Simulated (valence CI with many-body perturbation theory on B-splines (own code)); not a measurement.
# Rg XXXI: electric-dipole lines

Calculated by configuration interaction combined with many-body perturbation theory (CI+MBPT): three valence electrons over a frozen Dirac-Fock core [Xe] 4f14 5d10, a basis of 7 s, 7 p, 7 d, 7 f, 4 g, 2 h functions for each j, with the one-electron correlation potential Σ1, the two-electron term Σ2, the three-electron term Σ3, Breit, model QED; selected CI, second order for the rest, scaled by the run's own slope (own B-spline code, finite nucleus).

The last digits are not significant, and no measured levels were compared; by estimate large intervals hold to a few tenths of a per cent, small ones and those within an open d or f shell to about a per cent. Excitations out of the core, of the other parity, are not computed and may begin above about 158 eV (a cautious bound); beyond it only levels of the ground parity were kept, without lifetimes. The start configuration was taken from a lighter ion of the sequence.

Lines 151 to 200 of 582 in falling wavelength, among levels below 157.50 eV, chosen from the strongest by gf and those to the six lowest levels. Wavelengths and rates use the calculated energies. Electric multipoles are in the length gauge, E1 and E2 with the static RPA response of the core. Weak lines are less certain than strong ones. Lines between different terms over intervals too small for the method are left out, as are lines whose strength nearly cancels. The highest levels of a list are the least certain.

Levels are named by their leading jj configuration (3d3/2^4 stands for four electrons in 3d with j = 3/2), which in mixed levels can hold well under half, so a name can repeat and another be missing. Letters in brackets count levels of one name in rising energy.

```
λ vac (Å)                           Upper                        Lower   A (s⁻¹)  S (a.u.) with core polarisation  S without
    244.7   (5f5/2 5f7/2 6p1/2) J=9/2 [b]   (5f5/2 5f7/2 6s) J=7/2 [a]  2.59e+09                         1.87e-01   2.76e-01
    244.3          (5f7/2^2 6p1/2) J=13/2          (5f7/2^2 6s) J=13/2  7.77e+09                         7.83e-01   1.16e+00
    244.0   (5f5/2 6p1/2 6p3/2) J=7/2 [a]       (5f5/2 6s 6p3/2) J=5/2  4.57e+09                         2.62e-01   3.91e-01
    243.7   (5f5/2 6p1/2 6p3/2) J=5/2 [a]       (5f5/2 6s 6p3/2) J=5/2  6.24e+09                         2.67e-01   3.99e-01
    243.1   (5f5/2 5f7/2 6p1/2) J=9/2 [b]   (5f5/2 5f7/2 6s) J=9/2 [a]  1.33e+08                         9.46e-03   1.39e-02
    243.1   (5f5/2 6p1/2 6p3/2) J=7/2 [a]       (5f5/2 6s 6p3/2) J=7/2  7.87e+09                         4.46e-01   6.65e-01
    242.7   (5f5/2 6p1/2 6p3/2) J=5/2 [a]       (5f5/2 6s 6p3/2) J=7/2  7.33e+09                         3.10e-01   4.64e-01
    242.6           (5f5/2^2 6p1/2) J=7/2           (5f5/2^2 6s) J=7/2  5.49e+09                         3.10e-01   4.58e-01
    242.4   (5f5/2 5f7/2 6p1/2) J=3/2 [a]   (5f5/2 5f7/2 6s) J=5/2 [a]  1.32e+09                         3.71e-02   5.46e-02
    242.1           (5f5/2 6p1/2^2) J=5/2   (5f5/2 6s 6p1/2) J=5/2 [b]  1.35e+10                         5.68e-01   8.46e-01
    241.8   (5f5/2 5f7/2 6p1/2) J=7/2 [b]   (5f5/2 5f7/2 6s) J=7/2 [a]  6.00e+08                         3.35e-02   4.95e-02
    241.6   (5f5/2 6p1/2 6p3/2) J=3/2 [a]       (5f5/2 6s 6p3/2) J=3/2  5.85e+09                         1.63e-01   2.43e-01
    241.4   (5f5/2 5f7/2 6p1/2) J=9/2 [b]  (5f5/2 5f7/2 6s) J=11/2 [a]  4.27e+09                         2.96e-01   4.38e-01
    241.4           (5f5/2 6p1/2^2) J=5/2       (5f5/2 6s 6p1/2) J=3/2  8.77e+09                         3.65e-01   5.42e-01
    241.3       (5f5/2 6p1/2 6p3/2) J=9/2       (5f5/2 6s 6p3/2) J=9/2  8.44e+09                         5.85e-01   8.71e-01
    241.0          (5f7/2 6s 6p1/2) J=9/2              (5f7/2^3) J=7/2  2.51e+09                         1.73e-01   2.58e-01
    240.3   (5f5/2 5f7/2 6p1/2) J=7/2 [b]   (5f5/2 5f7/2 6s) J=9/2 [a]  3.10e+09                         1.70e-01   2.51e-01
    240.0           (5f7/2 6p1/2^2) J=7/2   (5f7/2 6s 6p1/2) J=7/2 [b]  1.43e+10                         7.81e-01   1.16e+00
    239.5   (5f5/2 5f7/2 6p1/2) J=3/2 [b]   (5f5/2 5f7/2 6s) J=5/2 [b]  1.97e+09                         5.35e-02   7.91e-02
    239.5   (5f5/2 5f7/2 6p1/2) J=3/2 [b]   (5f5/2 5f7/2 6s) J=3/2 [a]  2.37e+09                         6.43e-02   9.55e-02
    239.4           (5f7/2 6p1/2^2) J=7/2       (5f7/2 6s 6p1/2) J=5/2  9.62e+09                         5.21e-01   7.73e-01
    239.1   (5f5/2 5f7/2 6p1/2) J=5/2 [b]   (5f5/2 5f7/2 6s) J=7/2 [b]  2.73e+08                         1.11e-02   1.62e-02
    238.3          (5f7/2 6s 6p1/2) J=5/2              (5f7/2^3) J=7/2  2.59e+09                         1.04e-01   1.55e-01
    238.0   (5f5/2 6p1/2 6p3/2) J=5/2 [b]       (5f5/2 6s 6p3/2) J=3/2  4.66e+09                         1.86e-01   2.78e-01
    237.8      (5f7/2 6s 6p1/2) J=7/2 [b]              (5f7/2^3) J=7/2  2.82e+09                         1.50e-01   2.24e-01
    237.7           (5f5/2 6p1/2^2) J=5/2       (5f5/2 6s 6p1/2) J=7/2  1.89e+10                         7.51e-01   1.12e+00
    237.6   (5f5/2 6p1/2 6p3/2) J=7/2 [b]       (5f5/2 6s 6p3/2) J=9/2  1.31e+10                         6.93e-01   1.03e+00
    237.4   (5f5/2 6p1/2 6p3/2) J=3/2 [a]       (5f5/2 6s 6p3/2) J=5/2  4.37e+09                         1.16e-01   1.73e-01
    236.9   (5f5/2 5f7/2 6p1/2) J=5/2 [b]   (5f5/2 5f7/2 6s) J=5/2 [a]  2.39e+08                         9.40e-03   1.40e-02
    236.8           (5f7/2 6p1/2^2) J=7/2       (5f7/2 6s 6p1/2) J=9/2  1.82e+10                         9.57e-01   1.42e+00
    235.5   (5f5/2 6p1/2 6p3/2) J=3/2 [b]       (5f5/2 6s 6p3/2) J=1/2  5.39e+09                         1.39e-01   2.07e-01
    235.4              (6s 6p1/2^2) J=1/2        (5f7/2^2 6p1/2) J=1/2  7.51e+09                         9.68e-02   1.45e-01
    234.8              (6s^2 6p1/2) J=1/2           (5f7/2^2 6s) J=1/2  8.80e+09                         1.13e-01   1.67e-01
    233.9   (5f5/2 6p1/2 6p3/2) J=5/2 [b]       (5f5/2 6s 6p3/2) J=5/2  4.96e+08                         1.88e-02   2.74e-02
    233.2      (5f5/2 5f7/2 6p1/2) J=13/2  (5f5/2 5f7/2 6s) J=11/2 [a]  4.06e+08                         3.56e-02   5.23e-02
    233.0   (5f5/2 6p1/2 6p3/2) J=5/2 [b]       (5f5/2 6s 6p3/2) J=7/2  5.60e+09                         2.10e-01   3.12e-01
    232.7       (5f5/2 6p1/2 6p3/2) J=9/2       (5f5/2 6s 6p3/2) J=7/2  1.65e+09                         1.03e-01   1.52e-01
    231.9   (5f5/2 5f7/2 6p1/2) J=5/2 [b]   (5f5/2 5f7/2 6s) J=7/2 [a]  1.40e+09                         5.19e-02   7.71e-02
    231.5  (5f5/2 5f7/2 6p1/2) J=11/2 [b]   (5f5/2 5f7/2 6s) J=9/2 [a]  1.97e+08                         1.45e-02   2.15e-02
    231.2       (5f5/2 6p1/2 6p3/2) J=1/2       (5f5/2 6s 6p3/2) J=1/2  2.92e+09                         3.56e-02   5.31e-02
    230.6          (5f5/2 6s 6p1/2) J=7/2    (5f5/2 5f7/2^2) J=5/2 [b]  4.11e+08                         1.99e-02   2.97e-02
    230.2   (5f5/2 6p1/2 6p3/2) J=7/2 [b]       (5f5/2 6s 6p3/2) J=5/2  5.28e+08                         2.54e-02   3.81e-02
    229.2   (5f5/2 5f7/2 6p1/2) J=3/2 [b]   (5f5/2 5f7/2 6s) J=5/2 [a]  5.28e+08                         1.26e-02   1.88e-02
    228.0   (5f5/2 6p1/2 6p3/2) J=3/2 [b]       (5f5/2 6s 6p3/2) J=5/2  4.74e+09                         1.11e-01   1.65e-01
    227.7       (5f5/2 6p1/2 6p3/2) J=1/2       (5f5/2 6s 6p3/2) J=3/2  7.35e+09                         8.57e-02   1.27e-01
    227.3          (5f5/2 6s 6p1/2) J=3/2    (5f5/2 5f7/2^2) J=5/2 [b]  3.96e+08                         9.18e-03   1.37e-02
    227.1          (5f7/2^2 6p1/2) J=11/2  (5f5/2 5f7/2 6s) J=11/2 [b]  2.45e+08                         1.70e-02   2.54e-02
    226.6      (5f5/2 6s 6p1/2) J=5/2 [b]    (5f5/2 5f7/2^2) J=5/2 [b]  4.80e+08                         1.65e-02   2.47e-02
    224.2           (5f5/2 6p1/2^2) J=5/2   (5f5/2 6s 6p1/2) J=5/2 [a]  1.72e+09                         5.73e-02   8.53e-02
    223.7   (5f5/2 5f7/2 6p1/2) J=7/2 [a]           (5f5/2^2 6s) J=5/2  2.73e+08                         1.21e-02   1.79e-02
```

Time and hardware: the calculation behind this took 2.2 min of wall time on one thread of Intel Xeon at 2.3 GHz. The host was shared, so the time is rough.
